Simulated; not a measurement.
Reactions of `B[SiH2]C#N`.

Computed with an electronic-structure code on PBE0-D4/def2-TZVP structures; ΔE is electronic, products minus reactants. CCSD(T)/CBS adds triple-zeta CCSD(T) − MP2 to the extrapolated MP2 energy (def2 sets, frozen cores). This one scheme is used for every species, atoms too. No spin–orbit coupling; open shells (•) take unrestricted orbitals. Spin–orbit coupling would lower the free atoms: a little for B, C, Si. Elements past krypton have def2 core potentials. Bonds to Br, Ge, Sn are less sure, by a few kJ/mol each and by 10 to 20 or more in all where they break to atoms, as the def2 sets lack core-valence functions. Scalar relativity is left out up to krypton. Each species was taken in one conformer, which may not be the lowest.

(1) Order these by ΔE at CCSD(T)/CBS, lowest first. (Estimate.)
A. `B[SiH2]C#N` + `C[SiH](O)F` → `N#C[SiH3]` + `BC[SiH](O)F`
B. `B[SiH2]C#N` + `CCCCBr` → `B[SiH2]CBr` + `CCCC#N`
C. `B[SiH2]C#N` → B• + C• + 4 H• + N• + Si•
D. `B[SiH2]C#N` + `CBr` → `BBr` + `C[SiH2]C#N`
E. `B[SiH2]C#N` + `O[SiH2][GeH2][F]` → `BO[SiH2][GeH2][F]` + `N#C[SiH3]`
F. `B[SiH2]C#N` + `B[SiH2]C` → `B[SiH2]B[SiH2]C` + `C#N`
G. `B[SiH2]C#N` → `BC#N` + `[SiH2]`
H. `B[SiH2]C#N` + `[NH2][SnH2][Cl]` → `B[SiH2]N` + `N#[C][SnH2][Cl]`

Largest T1 diagnostic: 0.015, for `B[SiH2]B[SiH2]C`.

Results:

(1) D (-1.80 eV), E (-1.60 eV), A (-0.38 eV), H (-0.12 eV), B (+0.26 eV), F (+0.40 eV), G (+2.15 eV), C (+30.12 eV).

Wall times of runs on species here (3 to 15 atoms): PBE0-D4/def2-TZVP relaxation (20 runs), 1.3 s to 2.6 min each on 2 to 4 threads, plus one NVIDIA H100 GPU for one of the runs; PBE0-D4/def2-TZVP vibrational analysis (15 runs), 0.9 s to 2.4 min each on 2 to 4 threads, plus one NVIDIA H100 GPU for one of the runs. They ran on various AMD EPYC and Arm Neoverse processors (where recorded). Some hosts and some GPUs were shared with other jobs. The program was a development build.
